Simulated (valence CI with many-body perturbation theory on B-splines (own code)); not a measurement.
E1 transitions of U IV

Level of theory: configuration interaction combined with many-body perturbation theory (CI+MBPT): three valence electrons over a frozen Dirac-Fock core [Rn], a basis of 8 s, 8 p, 9 d, 9 f, 6 g, 3 h, 2 i functions for each j, with the one-electron correlation potential Σ1, the two-electron term Σ2, the three-electron term Σ3, Breit, model QED; the open f shell's mean field enters the energy denominators; selected CI, second order for the rest, scaled by the run's own slope (own B-spline code, finite nucleus).

With an open or low-lying f shell, different configurations can be misplaced against each other by up to about 5,000 cm⁻¹. No measured levels were compared; by estimate terms of the open shell hold to a few per cent of their energy, and close levels can change places. Core correlation moves these levels by up to 37000 cm⁻¹, and in measured spectra 5 to 20 % of such shifts remained as error; rates that hang on mixing are uncertain with them.

Lines 101 to 150 of 175 in falling wavelength, among levels below 5.619 eV, chosen from the strongest by gf and those to the six lowest levels. Wavelengths and rates use the calculated energies, so an error of 2000 cm⁻¹ moves a line at 3362 Å by 6.7 % and its rate by three times that or more. Electric multipoles are in the length gauge, E1 and E2 with the static RPA response of the core. Weak lines are less certain than strong ones. Lines between different terms over intervals too small for the method are left out, as are lines whose strength nearly cancels. Where a level lies close to another of its J and parity, the split of strength between their lines is uncertain. The highest levels of a list are the least certain.

Names give the largest LS component (configuration and term), which can be under half, so a name can repeat, a term be missing and a line seem to break the LS rules; names also repeat where a configuration has a term twice. Letters in brackets count levels of one name in rising energy.

| λ vac (Å) | Upper | Lower | A (s⁻¹) | S (a.u.) |
| --- | --- | --- | --- | --- |
| 3362 | 5f2 6d 2P_1/2 | 5f3 4F°_3/2 | 1.37e+07 | 5.15e-01 |
| 3357 | 5f2 6d 4F_3/2 | 5f3 4G°_5/2 | 3.87e+05 | 2.89e-02 |
| 3345 | 5f2 6d 2F_7/2 | 5f3 4G°_7/2 | 1.13e+06 | 1.67e-01 |
| 3325 | 5f2 6d 4G_7/2 [b] | 5f3 4G°_7/2 | 5.78e+06 | 8.39e-01 |
| 3321 | 5f2 6d 4I_13/2 | 5f3 4I°_15/2 | 8.27e+05 | 2.09e-01 |
| 3306 | 5f2 6d 4F_3/2 | 5f3 4S°_3/2 | 4.68e+06 | 3.34e-01 |
| 3267 | 5f2 6d 4K_15/2 | 5f3 4I°_15/2 | 1.10e+05 | 3.04e-02 |
| 3266 | 5f2 6d 4K_11/2 | 5f3 4I°_9/2 | 1.13e+06 | 2.32e-01 |
| 3259 | 5f2 6d 2G_7/2 | 5f3 4F°_7/2 | 3.05e+06 | 4.17e-01 |
| 3250 | 5f2 6d 2F_5/2 | 5f3 4G°_5/2 | 5.22e+06 | 5.31e-01 |
| 3246 | 5f2 6d 4P_3/2 | 5f3 4F°_5/2 | 1.51e+06 | 1.02e-01 |
| 3243 | 5f2 6d 4G_5/2 [c] | 5f3 4F°_5/2 | 6.51e+06 | 6.57e-01 |
| 3232 | 5f2 6d 4D_3/2 | 5f3 4G°_5/2 | 4.40e+06 | 2.93e-01 |
| 3217 | 5f2 6d 4P_1/2 | 5f3 4S°_3/2 | 1.35e+07 | 4.44e-01 |
| 3215 | 5f2 6d 2F_5/2 | 5f3 4F°_7/2 | 2.77e+06 | 2.72e-01 |
| 3203 | 5f2 6d 2F_5/2 | 5f3 4S°_3/2 | 2.50e+06 | 2.43e-01 |
| 3185 | 5f2 6d 4D_3/2 | 5f3 4S°_3/2 | 1.24e+06 | 7.92e-02 |
| 3172 | 5f2 6d 4G_9/2 [a] | 5f3 2H°_9/2 [a] | 5.95e+06 | 9.37e-01 |
| 3169 | 5f2 6d 2H_9/2 | 5f3 4I°_11/2 | 8.05e+05 | 1.26e-01 |
| 3155 | 5f2 6d 4I_9/2 | 5f3 4I°_9/2 | 1.53e+07 | 2.37e+00 |
| 3152 | 5f2 6d 4F_3/2 | 5f3 4F°_5/2 | 3.46e+06 | 2.14e-01 |
| 3146 | 5f2 6d 4H_9/2 [b] | 5f3 4F°_7/2 | 5.12e+05 | 7.87e-02 |
| 3140 | 5f2 6d 2H_11/2 | 5f3 4I°_11/2 | 2.36e+06 | 4.34e-01 |
| 3116 | 5f2 6d 4G_5/2 [b] | 5f3 4F°_3/2 | 8.13e+04 | 7.28e-03 |
| 3099 | 5f2 6d 4G_7/2 [b] | 5f3 4G°_5/2 | 7.65e+05 | 8.99e-02 |
| 3098 | 5f2 6d 2G_7/2 | 5f3 4F°_5/2 | 1.02e+05 | 1.20e-02 |
| 3092 | 5f2 6d 4K_13/2 | 5f3 4I°_11/2 | 1.31e+06 | 2.68e-01 |
| 3084 | 5f2 6d 2F_7/2 | 5f3 4F°_7/2 | 1.56e+06 | 1.81e-01 |
| 3083 | 5f2 6d 2I_13/2 | 5f3 4I°_15/2 | 2.00e+05 | 4.04e-02 |
| 3067 | 5f2 6d 4G_7/2 [b] | 5f3 4F°_7/2 | 9.26e+06 | 1.06e+00 |
| 3058 | 5f2 6d 2F_5/2 | 5f3 4F°_5/2 | 2.28e+05 | 1.93e-02 |
| 3041 | 5f2 6d 4D_3/2 | 5f3 4F°_5/2 | 5.30e+06 | 2.94e-01 |
| 3034 | 5f2 6d 2G_7/2 | 5f3 2H°_9/2 [a] | 1.98e+06 | 2.18e-01 |
| 3030 | 5f2 6d 2I_11/2 | 5f3 2H°_9/2 [a] | 4.72e+03 | 7.78e-04 |
| 2978 | 5f2 6d 4I_11/2 | 5f3 4I°_11/2 | 1.79e+07 | 2.80e+00 |
| 2967 | 5f2 6d 4G_9/2 [b] | 5f3 2H°_9/2 [a] | 1.00e+07 | 1.29e+00 |
| 2963 | 5f2 6d 4I_13/2 | 5f3 4I°_13/2 | 1.92e+07 | 3.45e+00 |
| 2939 | 5f2 6d 2F_7/2 | 5f3 4F°_5/2 | 2.15e+05 | 2.16e-02 |
| 2939 | 5f2 6d 4P_3/2 | 5f3 4F°_3/2 | 8.33e+06 | 4.18e-01 |
| 2936 | 5f2 6d 4H_9/2 [b] | 5f3 2H°_9/2 [a] | 7.23e+05 | 9.04e-02 |
| 2936 | 5f2 6d 4G_5/2 [c] | 5f3 4F°_3/2 | 1.88e+06 | 1.41e-01 |
| 2924 | 5f2 6d 4G_7/2 [b] | 5f3 4F°_5/2 | 1.11e+05 | 1.09e-02 |
| 2919 | 5f2 6d 4K_15/2 | 5f3 4I°_13/2 | 1.57e+06 | 3.08e-01 |
| 2895 | 5f2 6d 2I_11/2 | 5f3 4I°_13/2 | 2.74e+04 | 3.94e-03 |
| 2882 | 5f2 6d 2F_7/2 | 5f3 2H°_9/2 [a] | 6.34e+06 | 5.99e-01 |
| 2880 | 5f2 6d 4H_7/2 [a] | 5f3 4I°_9/2 | 2.11e+05 | 1.99e-02 |
| 2873 | 5f2 6d 4H_11/2 | 5f3 2H°_9/2 [a] | 1.88e+02 | 2.64e-05 |
| 2867 | 5f2 6d 4G_7/2 [b] | 5f3 2H°_9/2 [a] | 1.88e+06 | 1.75e-01 |
| 2862 | 5f2 6d 4F_3/2 | 5f3 4F°_3/2 | 1.68e+07 | 7.76e-01 |
| 2841 | 5f2 6d 4H_9/2 [a] | 5f3 4I°_11/2 | 2.78e+05 | 3.15e-02 |

The calculation behind this took 5.5 min of wall time on one thread of Intel Xeon at 2.3 GHz. The host was shared, so the time is rough.
